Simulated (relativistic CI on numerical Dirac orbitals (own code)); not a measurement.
**Calculated levels, Sg¹⁴⁺**

These numbers are calculated, not measured: Dirac-Coulomb-Breit CI, orbitals from a KLI potential per configuration, QED by a radiative potential, unscaled Slater integrals (own radial code, finite nucleus).

CI space (outside the closed core [Xe] 4f14 5d10): 5f⁶6s²6p⁶, 5f⁸6s²6p⁴, 5f⁸6p⁶, 5f⁷6s6p⁶, 5f⁸6s6p⁵, 5f⁵6s²6p⁶7s, 5f⁴6s²6p⁶7s², 5f⁵6s²6p⁶8s. Levels of other configurations are missing.

| No. | Configuration | Term | J | E (cm⁻¹) | % | Next component (%) | Landé g | jj configuration (%) |
| --- | --- | --- | --- | --- | --- | --- | --- | --- |
| 41 | 5f⁸6s²6p⁴ | ⁵H | 7 | 56044.7 | 22 | 17 ⁵I | 1.187 | 5f5/2^5 5f7/2^3 6p3/2^2 (86) |
| 42 | 5f⁸6s²6p⁴ | ⁵M | 11 | 56181.6 | 24 | 24 ⁷M | 1.173 | 5f5/2^5 5f7/2^3 6p3/2^2 (71) |
| 43 | 5f⁸6s²6p⁴ | ⁷F | 1 | 56292.9 | 29 | 24 ⁵D | 1.249 | 5f5/2^5 5f7/2^3 6p3/2^2 (75) |
| 44 | 5f⁸6s²6p⁴ | ⁷F | 6 | 56349.7 | 27 | 14 ⁵G | 1.321 | 5f5/2^4 5f7/2^4 6p3/2^2 (55) |
| 45 | 5f⁸6s²6p⁴ | ⁵I | 7 | 56659.0 | 16 | 13 ⁵H | 1.171 | 5f5/2^5 5f7/2^3 6p3/2^2 (75) |
| 46 | 5f⁸6s²6p⁴ | ⁵I | 8 | 57172.0 | 23 | 15 ⁵K | 1.162 | 5f5/2^5 5f7/2^3 6p3/2^2 (82) |
| 47 | 5f⁸6s²6p⁴ | ⁷D | 3 | 57846.1 | 14 | 11 ⁵F | 1.298 | 5f5/2^5 5f7/2^3 6p3/2^2 (63) |
| 48 | 5f⁸6s²6p⁴ | ⁵I | 4 | 57968.3 | 13 | 10 ⁵G | 1.085 | 5f5/2^5 5f7/2^3 6p3/2^2 (74) |
| 49 | 5f⁸6s²6p⁴ | ⁵K | 9 | 58308.1 | 28 | 18 ³L | 1.146 | 5f5/2^5 5f7/2^3 6p3/2^2 (78) |
| 50 | 5f⁸6s²6p⁴ | ⁵F | 2 | 59167.5 | 17 | 12 ⁵G | 1.037 | 5f5/2^5 5f7/2^3 6p3/2^2 (68) |
| 51 | 5f⁸6s²6p⁴ | ⁵L | 10 | 60069.2 | 33 | 20 ³M | 1.141 | 5f5/2^5 5f7/2^3 6p3/2^2 (89) |
| 52 | 5f⁸6s²6p⁴ | ⁵K | 8 | 60848.7 | 21 | 16 ⁵I | 1.145 | 5f5/2^5 5f7/2^3 6p3/2^2 (72) |
| 53 | 5f⁸6s²6p⁴ | ⁵G | 5 | 61497.7 | 14 | 13 ⁵F | 1.186 | 5f5/2^5 5f7/2^3 6p3/2^2 (71) |
| 54 | 5f⁸6s²6p⁴ | ⁷G | 4 | 61512.1 | 12 | 11 ⁵G | 1.155 | 5f5/2^5 5f7/2^3 6p3/2^2 (58) |
| 55 | 5f⁸6s²6p⁴ | ⁵D | 0 | 62374.2 | 39 | 34 ⁷F |  | 5f5/2^5 5f7/2^3 6p3/2^2 (56) |
| 56 | 5f⁸6s²6p⁴ | ⁵G | 6 | 62397.3 | 14 | 11 ⁷F | 1.189 | 5f5/2^5 5f7/2^3 6p3/2^2 (80) |
| 57 | 5f⁸6s²6p⁴ | ⁵H | 7 | 62755.6 | 20 | 16 ⁵I | 1.218 | 5f5/2^5 5f7/2^3 6p3/2^2 (87) |
| 58 | 5f⁸6s²6p⁴ | ⁵G | 5 | 63134.7 | 12 | 12 ³H | 1.162 | 5f5/2^5 5f7/2^3 6p3/2^2 (71) |
| 59 | 5f⁸6s²6p⁴ | ⁵M | 11 | 63201.2 | 39 | 22 ⁷L | 1.154 | 5f5/2^5 5f7/2^3 6p3/2^2 (87) |
| 60 | 5f⁸6s²6p⁴ | ⁵I | 8 | 63573.0 | 26 | 17 ³K | 1.173 | 5f5/2^5 5f7/2^3 6p3/2^2 (83) |
| 61 | 5f⁸6s²6p⁴ | ⁵K | 9 | 64338.0 | 27 | 18 ⁷I | 1.180 | 5f5/2^5 5f7/2^3 6p3/2^2 (73) |
| 62 | 5f⁸6s²6p⁴ | ⁷F | 1 | 64500.0 | 25 | 24 ⁵D | 1.164 | 5f5/2^5 5f7/2^3 6p3/2^2 (64) |
| 63 | 5f⁸6s²6p⁴ | ⁵I | 6 | 65149.9 | 12 | 11 ⁷K | 1.133 | 5f5/2^5 5f7/2^3 6p3/2^2 (66) |
| 64 | 5f⁸6s²6p⁴ | ⁷F | 3 | 65260.8 | 17 | 11 ⁵F | 1.238 | 5f5/2^5 5f7/2^3 6p3/2^2 (53) |
| 65 | 5f⁸6s²6p⁴ | ⁵D | 2 | 65466.2 | 17 | 15 ³P | 1.300 | 5f7/2^2 6p3/2^2 (44) |
| 66 | 5f⁸6s²6p⁴ | ⁷F | 5 | 66358.5 | 16 | 13 ⁷D | 1.295 | 5f5/2^5 5f7/2^3 6p3/2^2 (64) |
| 67 | 5f⁸6s²6p⁴ | ⁵D | 4 | 66632.5 | 15 | 11 ⁷P | 1.349 | 5f5/2^5 5f7/2^3 6p3/2^2 (53) |
| 68 | 5f⁸6s²6p⁴ | ⁷F | 5 | 66856.1 | 13 | 13 ⁵G | 1.234 | 5f5/2^5 5f7/2^3 6p3/2^2 (74) |
| 69 | 5f⁸6s²6p⁴ | ⁵D | 4 | 67217.5 | 16 | 11 ⁵F | 1.262 | 5f5/2^5 5f7/2^3 6p3/2^2 (51) |
| 70 | 5f⁸6s²6p⁴ | ⁵L | 10 | 67384.7 | 39 | 21 ³M | 1.160 | 5f5/2^5 5f7/2^3 6p3/2^2 (76) |
| 71 | 5f⁸6s²6p⁴ | ⁵G | 5 | 67820.8 | 12 | 12 ³H | 1.125 | 5f5/2^5 5f7/2^3 6p3/2^2 (72) |
| 72 | 5f⁸6s²6p⁴ | ⁷G | 6 | 67933.0 | 14 | 13 ⁵G | 1.201 | 5f5/2^5 5f7/2^3 6p3/2^2 (78) |
| 73 | 5f⁸6s²6p⁴ | ⁵G | 2 | 68173.2 | 18 | 16 ⁷F | 1.124 | 5f5/2^5 5f7/2^3 6p3/2^2 (55) |
| 74 | 5f⁸6s²6p⁴ | ⁵K | 9 | 68298.1 | 29 | 18 ³L | 1.161 | 5f5/2^5 5f7/2^3 6p3/2^2 (80) |
| 75 | 5f⁸6s²6p⁴ | ³G | 3 | 68459.8 | 12 | 12 ⁵H | 1.199 | 5f5/2^5 5f7/2^3 6p3/2^2 (66) |
| 76 | 5f⁸6s²6p⁴ | ⁵I | 7 | 69130.9 | 16 | 16 ³I | 1.167 | 5f5/2^5 5f7/2^3 6p3/2^2 (75) |
| 77 | 5f⁸6s²6p⁴ | ⁵G | 3 | 69683.8 | 18 | 11 ³G | 1.085 | 5f5/2^5 5f7/2^3 6p3/2^2 (53) |
| 78 | 5f⁸6s²6p⁴ | ⁵H | 7 | 69723.7 | 13 | 12 ⁵I | 1.133 | 5f5/2^5 5f7/2^3 6p3/2^2 (51) |
| 79 | 5f⁸6s²6p⁴ | ⁵G | 5 | 70015.8 | 14 | 11 ³G | 1.133 | 5f5/2^5 5f7/2^3 6p3/2^2 (69) |
| 80 | 5f⁸6s²6p⁴ | ³K | 8 | 70172.7 | 22 | 15 ⁵I | 1.107 | 5f5/2^5 5f7/2^3 6p3/2^2 (78) |
| 81 | 5f⁸6s²6p⁴ | ⁷F | 6 | 70439.7 | 13 | 10 ³K | 1.121 | 5f5/2^5 5f7/2^3 6p3/2^2 (65) |
| 82 | 5f⁸6s²6p⁴ | ⁵I | 8 | 70867.3 | 18 | 13 ³K | 1.131 | 5f5/2^5 5f7/2^3 6p3/2^2 (62) |
| 83 | 5f⁸6s²6p⁴ | ⁵G | 2 | 71221.3 | 16 | 10 ⁵F | 1.176 | 5f5/2^4 5f7/2^4 6p3/2^2 (43) |
| 84 | 5f⁸6s²6p⁴ | ⁵D | 4 | 71386.1 | 12 | 10 ⁵G | 1.211 | 5f5/2^5 5f7/2^3 6p3/2^2 (62) |
| 85 | 5f⁸6s²6p⁴ | ⁵D | 4 | 71974.9 | 17 | 9 ⁵G | 1.283 | 5f5/2^4 5f7/2^4 6p3/2^2 (46) |

Energies count from the lowest computed level. Filled j subshells are mostly left out of the jj labels.

The mean weight of the leading LS term, summed over parents, in these 45 levels is 20 %, and that of the leading jj configuration (from the same eigenvectors) 68 %, so jj coupling describes them better and the LS labels are nominal.

At this charge energies of transitions that change n are usually good to better than 1 %, and those within a shell (Δn = 0) to a few per cent. Terms inside the open d or f shell come out 10 to 20 % too wide with unscaled integrals. Levels and lines within the n = 5 or 6 shells can be off by up to 10 % or somewhat more, and those that change n by about 2 %, since core polarisation is missing. The computed lowest level isn't the tabulated ground level, which NIST ASD gives as 5f6 7F0.

LS names give the leading component of a level, which can be under half, so a name can repeat, a term be missing and a line seem to break the LS rules.

Run time: the calculation behind this needed 28 s of wall time on one thread (processor not recorded).
